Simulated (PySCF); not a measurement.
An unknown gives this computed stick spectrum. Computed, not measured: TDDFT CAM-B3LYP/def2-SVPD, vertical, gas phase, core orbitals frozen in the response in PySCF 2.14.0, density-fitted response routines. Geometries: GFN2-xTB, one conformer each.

```json
{"state": "S1", "E (eV)": "6.34", "f": "0.010"}
{"state": "S2", "E (eV)": "6.65", "f": "0.043"}
{"state": "S3", "E (eV)": "6.86", "f": "0.084"}
{"state": "S4", "E (eV)": "6.92", "f": "0.212"}
{"state": "S5", "E (eV)": "7.56", "f": "0.0024"}
{"state": "S6", "E (eV)": "7.66", "f": "0.030"}
{"state": "S7", "E (eV)": "7.86", "f": "0.040"}
{"state": "S8", "E (eV)": "7.90", "f": "0.050"}
```

Triplets computed (Tamm–Dancoff): 4.36, 6.21, 6.52 eV.

Question: Which structure fits? All have the formula C3H6O2Si.
A. `O=CC[SiH2]C=O`
B. `C1(C[Si@H](O1)O)=C`
C. `O=C[SiH](C)C=O`
D. `C=C[SiH2]C(=O)O`
E. `O=C[C@H]1C[SiH2]O1`

Answer: B. Its S1, at 6.34 eV, is the highest among the candidates; the nearest of the others has S1 at 5.09 eV. S1 is HOMO→LUMO (60%), HOMO→LUMO+2 (28%). Löwdin shares by element: HOMO carbon 65% or more, oxygen 19% or more (atoms not listed hold the other 16%); LUMO oxygen 36%, silicon 30%, hydrogen 17% or more (atoms not listed hold the other 17%). At the same level the other candidates give, for their lowest levels:
- `O=CC[SiH2]C=O`: 3.39 eV (f 0.001); 4.48 eV (f 0.000); 5.62 eV (f 0.000); 6.49 eV (f 0.047); 6.75 eV (f 0.024); T1 2.73 eV; HOMO -8.33, LUMO -0.17 eV
- `C=C[SiH2]C(=O)O`: 5.09 eV (f 0.002); 6.69 eV (f 0.006); 6.84 eV (f 0.207); 7.21 eV (f 0.001); 7.35 eV (f 0.092); T1 4.21 eV; HOMO -9.38, LUMO 0.06 eV
- `C[SiH](C=O)C=O`: 2.99 eV (f 0.004); 3.28 eV (f 0.002); 5.22 eV (f 0.005); 5.81 eV (f 0.120); 6.69 eV (f 0.005); T1 2.32 eV; HOMO -8.41, LUMO -1.13 eV
- `O=C[C@H]1C[SiH2]O1`: 4.19 eV (f 0.000); 6.42 eV (f 0.003); 6.70 eV (f 0.079); 6.99 eV (f 0.005); 7.24 eV (f 0.009); T1 3.61 eV; HOMO -8.99, LUMO -0.13 eV

Conformer computed: `[CH2:1]=[C:2]1[CH2:3][Si@@H:4]([OH:5])[O:6]1`: H–O5–Si4–C3 56°.

Timing: 5 timed runs behind this (TDDFT CAM-B3LYP/def2-SVPD; inputs of 12 atoms) needed 29 to 47 s of wall time each (median 46 s), on one thread of various Arm Neoverse and Intel Xeon processors. The hosts were shared with other jobs, which can slow a run.
